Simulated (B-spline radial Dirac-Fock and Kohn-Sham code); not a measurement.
## Magnetic form factor of the 3d shell of Ds⁹¹⁺

System: darmstadtium as Ds⁹¹⁺, [Ar] 3d1 (predicted ground configuration).

Level of theory: Dirac-Fock orbitals of the configuration average with a finite nucleus; a radial B-spline solver. ⟨j_K⟩ is the integral of the 3d radial density with the spherical Bessel function j_K(4πsr), s = sin θ/λ.

```csv
s (Å⁻¹),⟨j0⟩,⟨j2⟩,⟨j4⟩
0,1.0000,0.0000,0.0000
0.05,0.9998,0.0001,0.0000
0.1,0.9991,0.0004,0.0000
0.15,0.9980,0.0008,0.0000
0.2,0.9964,0.0014,0.0000
0.25,0.9944,0.0022,0.0000
0.3,0.9920,0.0032,0.0000
0.35,0.9891,0.0043,0.0000
0.4,0.9858,0.0056,0.0000
0.45,0.9821,0.0071,0.0000
0.5,0.9780,0.0088,0.0000
0.6,0.9684,0.0125,0.0001
0.7,0.9573,0.0169,0.0001
0.8,0.9446,0.0219,0.0002
0.9,0.9304,0.0274,0.0003
1,0.9148,0.0334,0.0005
1.1,0.8978,0.0399,0.0007
1.2,0.8796,0.0469,0.0010
1.4,0.8397,0.0617,0.0017
1.6,0.7960,0.0777,0.0028
```

Radial moments of the shell: ⟨r²⟩ = 0.01209, ⟨r⁴⟩ = 0.0002435, ⟨r⁶⟩ = 7.357e-06 in powers of bohr.

Values without a named source are computed, but for edge energies of neutral atoms, which are taken from tables.
